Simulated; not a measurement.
Results of a calculation; reference values are marked as such.
All-electron atom: Db4+ in [Rn] 5f14 6d1. Code: a radial shooting solver on a logarithmic mesh with Libxc functionals. Model: non-relativistic Kohn-Sham, PBE, spin-polarised, spherical densities, point nucleus; open shells are filled with parallel spins first (spin-orbit coupling, left out, can overturn this in heavy ions); relativity is left out, which matters for an element this heavy.

Normalised radial functions P(r) = r R(r), r in bohr:

| r | 6p down | 6d down |
|---|---|---|
| 0.002154 | 0.0051 | 0.0001 |
| 0.003371 | 0.0118 | 0.0002 |
| 0.005276 | 0.0261 | 0.0008 |
| 0.008324 | 0.0551 | 0.0030 |
| 0.01303 | 0.1035 | 0.0097 |
| 0.02039 | 0.1639 | 0.0287 |
| 0.03217 | 0.1843 | 0.0746 |
| 0.05036 | 0.0631 | 0.1493 |
| 0.07882 | -0.1900 | 0.1904 |
| 0.1244 | -0.1962 | 0.0433 |
| 0.1946 | 0.2545 | -0.2324 |
| 0.3046 | 0.1870 | -0.1156 |
| 0.4806 | -0.4999 | 0.3591 |
| 0.7523 | 0.0232 | 0.1354 |
| 1.177 | 0.9361 | -0.6037 |
| 1.858 | 0.7103 | -0.8043 |
| 2.908 | 0.1674 | -0.4013 |
| 4.551 | 0.0093 | -0.0670 |

6p down: eigenvalue -69.773 eV, 4 radial nodes at r = 0.0568, 0.154, 0.342, 0.745 bohr, <r> = 1.48 bohr, 90 % of the charge inside 2.11 bohr. 6d down (empty): eigenvalue -39.341 eV, 3 radial nodes at r = 0.133, 0.340, 0.819 bohr, <r> = 1.91 bohr, 90 % of the charge inside 2.79 bohr.

Cost: the calculation behind this took 0.33 s on one thread (processor not recorded).
